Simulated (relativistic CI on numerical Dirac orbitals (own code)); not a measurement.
Am⁶²⁺: q coefficients

Method of calculation: Dirac-Coulomb-Breit CI, KLI orbitals optimised for each configuration, derivatives by finite differences, unscaled Slater integrals, QED left out (own radial code, finite nucleus).

CI space (outside the closed core [Ar] 3d10): 4s²4p³, 4s²4p²4d, 4s4p⁴, 4s²4p4d², 4p⁵, 4s²4p²4f, 4s4p³4d, 4s²4p4f². Levels of other configurations are missing.

With x = (α/α₀)² − 1 an excitation energy changes as ω = ω₀ + qx; K = 2q/ω₀ is the relative enhancement. Terms are leading LS components, so labels can repeat.

Lowest level 4s²4p³ ²P°3/2.

| Level | ω₀ (cm⁻¹) | q (cm⁻¹) |
| --- | --- | --- |
| 4s²4p²4d ²D3/2 | 1895177 | 125600 |
| 4s²4p²4d ²D5/2 | 2587956 | 776300 |
| 4s²4p³ ⁴S°3/2 | 2901757 | 4.246e+06 |
| 4s²4p³ ²D°5/2 | 2963292 | 4.237e+06 |
| 4s²4p³ ²P°1/2 | 3044873 | 4.245e+06 |
| 4s4p⁴ ⁴P5/2 | 4228153 | 4.602e+06 |
| 4s4p⁴ ²S1/2 | 4417186 | 4.609e+06 |
| 4s4p⁴ ²P3/2 | 4433122 | 4.583e+06 |
| 4s²4p²4f ²F°5/2 | 4624592 | 794700 |
| 4s²4p²4d ⁴F5/2 | 4787745 | 4.365e+06 |
| 4s²4p²4d ⁴D1/2 | 4798149 | 4.371e+06 |
| 4s²4p²4d ⁴F3/2 | 4800305 | 4.375e+06 |
| 4s²4p²4f ²F°7/2 | 4833636 | 968000 |
| 4s²4p²4d ²G7/2 | 4854130 | 4.364e+06 |
| 4s²4p²4d ²D5/2 | 5040006 | 4.377e+06 |
| 4s²4p²4d ²D3/2 | 5073849 | 4.405e+06 |
| 4s²4p²4d ²P1/2 | 5079421 | 4.396e+06 |
| 4s²4p²4d ⁴D7/2 | 5382557 | 4.995e+06 |
| 4s²4p²4d ²G9/2 | 5457022 | 4.991e+06 |
| 4s²4p²4d ²P3/2 | 5473308 | 5.023e+06 |
| 4s²4p²4d ²F5/2 | 5495372 | 5.021e+06 |
| 4s²4p²4d ⁴P5/2 | 5620220 | 4.99e+06 |
| 4s²4p²4d ²F7/2 | 5633966 | 5.01e+06 |

At this charge energies of transitions that change n are usually good to better than 1 %, and those within a shell (Δn = 0) to a few per cent.

**Question.** Which transition from the lowest level has the largest |K|?

**Answer.** 4s²4p³ ⁴S°3/2 at 2901757 cm⁻¹, K = 2.93.
